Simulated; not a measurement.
Relaxation path of O3Zr (start arrangement: linear chain, atoms in the order O-Zr-O-O). Method: B3LYP (VWN5)-D3(BJ)/def2-TZVP with def2 ECPs, restricted.

```xyz
4

O      0.0000     0.0000    -3.0089
Zr     0.0000     0.0000    -1.0030
O      0.0000     0.0000     1.0030
O      0.0000     0.0000     3.0089
```
Charge 0, spin multiplicity 1.

Energy above the end point at the optimiser's evaluations (trial steps that it rejected included):

```
evaluation | kcal/mol
        1 | ############################## 108.55
        2 | ###################### 80.23
        3 | ################ 57.24
        4 | ########## 37.83
        5 | ######### 30.89
        6 | ###### 20.41
        8 | # 4.63
        9 |  1.44
       10 |  0.29
       11 |  0.05
       12 |  0.00
       13 |  0.00
```

Distances along the way (Å):

```csv
evaluation,O3–O4
1,2.01
3,1.62
5,1.25
8,1.32
10,1.32
13,1.33
```

Outcome: the atoms rearrange to a network that is a cis-bent chain O–Zr–O–O; minimum (Cs). The run left the line of its start without a push: numerical noise or an electronic solution of lower symmetry bent it. Spin–orbit coupling is left out, which matters for heavy atoms. The multiplicity was held at 1; other spin states were not compared, and one may lie lower. Another start of this set ends 50.5 kcal/mol lower at this level (three-dimensional, 4 bonds (1 O with 1 neighbour, 2 O with 2 neighbours, 1 Zr with 3 neighbours); Cs).
